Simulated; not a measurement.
Correlation energies of C₂H₈NSb (`NC[CH2][SbH2]`) by basis set

```xyz
12

N    -1.8486   -0.3778    0.4707
C    -0.5078   -0.4135   -0.0985
C     0.2908    0.7890    0.3593
Sb    2.2705    0.9538   -0.5006
H    -2.4127   -1.1350    0.1040
H    -1.8087   -0.4997    1.4757
H    -0.6088   -0.3878   -1.1876
H     0.0525   -1.3309    0.1399
H    -0.2420    1.7120    0.1179
H     0.4336    0.7752    1.4445
H     1.7312    0.6097   -2.0886
H     2.6501   -0.6950   -0.2367
```

Total charge 0; spin multiplicity 1. Correlated methods include outer-core shells of Sb, which these sets cover unevenly. Sb takes the def2 core potential. Geometry: relaxed with PBE0-D4/def2-TZVP. It is one conformer, not always the lowest. Frozen core, restricted reference.

| basis | HF (Eh) | MP2 corr. | CCSD corr. | (T) | CCSD(T) total |
| --- | --- | --- | --- | --- | --- |
| def2-SVP | -373.96176 | -0.58727 | -0.64349 | ? | ? |
| def2-TZVPP | -374.12640 | ? | -0.96100 | -0.03438 | ? |
| def2-QZVPP | ? | ? | – | – | – |

Problem. Fill in the withheld values. (An estimate is asked.)

Solution. Computed: def2-SVP (T): -0.01887; def2-SVP CCSD(T) total: -374.62412; def2-TZVPP MP2 corr.: -0.93036; def2-TZVPP CCSD(T) total: -375.12178; def2-QZVPP HF (Eh): -374.13504; def2-QZVPP MP2 corr.: -1.20673.

Wall times of runs on this molecule (12 atoms): PBE0-D4/def2-SVP single point, 1.2 s; PBE0-D4/def2-TZVPP single point, 3.7 s; CCSD(T)/def2-SVP single point, 10 s; MP2/def2-QZVPP single point, 29 s; PBE0-D4/def2-TZVP vibrational analysis, 3.1 min; CCSD(T)/def2-TZVPP single point, 5.1 min. They ran on 4 threads of Arm Neoverse V1. The hosts were shared, so the times are rough. The program was a development build.
